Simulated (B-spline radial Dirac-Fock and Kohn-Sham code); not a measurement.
Calculated with a B-spline atomic structure program, using multi-electron Dirac-Fock with separately optimised hole states, Breit and Lamb-shift corrections added in first order. Correlation energy is missing from these numbers.

**Question.** Identify the element and charge state from the binding energies below (tabulated ground configuration; the least bound level is included).

```tsv
level	binding energy (eV)
K	76118.1
M3	2567.4
M5	2052.3
N5	309.9
O2	73.24
O4,5	10.74
P1	7.76
```

**Answer.** Ir: Z = 77 with 77 electrons, [Xe] 4f14 5d7 6s2. The hydrogen-like estimate √(E/Ry) = 74.8 for the K level lies 2.2 below Z (screening lowers it, relativity raises it); the outermost level, at 7.76 eV, fixes the charge.

**Question.** An atom or ion in its tabulated ground configuration has these computed binding energies (the last is its least bound level). Which is it?

```tsv
level	binding energy (eV)
1s	162714.9
2s	36717.1
2p1/2	35753.7
2p3/2	28598.1
3s	13536.0
3p1/2	13115.1
3d	10507.2
```

**Answer.** Rf⁷⁷⁺: Z = 104 with 27 electrons, [Ar] 3d9. The hydrogen-like estimate √(E/Ry) = 109.4 for the K level lies 5.4 above Z (screening lowers it, relativity raises it); the outermost level, at 10507.2 eV, fixes the charge.

**Question.** Identify the element and charge state from the binding energies below (tabulated ground configuration; the least bound level is included).

```tsv
level	binding energy (eV)
2s	37747.0
2p1/2	36799.2
2p3/2	29619.3
3s	14318.4
3p1/2	13916.1
3p3/2	12047.4
3d	11333.1
```

**Answer.** Rf⁸¹⁺: Z = 104 with 23 electrons, [Ar] 3d5.

**Question.** An atom or ion in its tabulated ground configuration has these computed binding energies (the last is its least bound level). Which is it?

| level | binding energy (eV) |
| --- | --- |
| L1 | 36807.1 |
| L2 | 35740.1 |
| L3 | 26566.2 |
| M1 | 10616.4 |
| N7 | 1863.2 |
| O1 | 1622.7 |
| O4,5 | 1126.7 |

**Answer.** Mt³³⁺: Z = 109 with 76 electrons, [Xe] 4f14 5d8.
